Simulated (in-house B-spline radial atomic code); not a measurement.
Configurations of neutral dubnium, with energies counted from [Rn] 5f14 (6d3/2)3 7s2. Computed with a radial B-spline atomic code at the basis-set limit: Dirac-Hartree-Fock, average of each configuration as written, Fermi nucleus of rms radius 5.95995 fm. Energies include first-order Breit, QED and recoil terms.

Occupations are held fixed; configurations that lie above the ionisation limit could autoionise.

| configuration | E - E(ref) (eV) | highest orbital | its <r> (bohr) |
| --- | --- | --- | --- |
| [Rn] 5f14 (6d5/2)3 7s2 | 2.2795 | 6d5/2 | 2.544 |
| [Rn] 5f14 (6d3/2)2 (6f7/2)1 7s2 | 4.9242 | 6f7/2 | 17.93 |
| [Rn] 5f14 (6d3/2)2 7s2 (7f7/2)1 | 5.2306 | 7f7/2 | 31.38 |
| [Xe] 4f14 5d10 5f14 6s2 (6p1/2)2 (6p3/2)3 (6d3/2)1 (6d5/2)2 7s2 (8f7/2)1 | 38.778 | 8f7/2 | 47.8 |
| [Xe] 4f14 5d10 5f14 6s2 (6p1/2)1 (6p3/2)4 (6d3/2)2 (6d5/2)1 7s2 (7p3/2)1 | 58.372 | 7p3/2 | 5.122 |
| [Xe] 4f14 (5d3/2)4 (5d5/2)5 5f14 6s2 6p6 (6d3/2)3 (6f5/2)1 7s2 | 188.8 | 6f5/2 | 17.91 |

(1) How far above the reference does [Rn] 5f14 (6d3/2)1 (6d5/2)2 7s1 (7p1/2)1 lie?

Results:

(1) 4.9632 eV; its least bound orbital is 7p1/2 with <r> = 4.411 bohr.

Time and hardware: 12 timed runs behind this needed 2.4 to 11 s of wall time each (median 5 s), on one thread (processor not recorded).
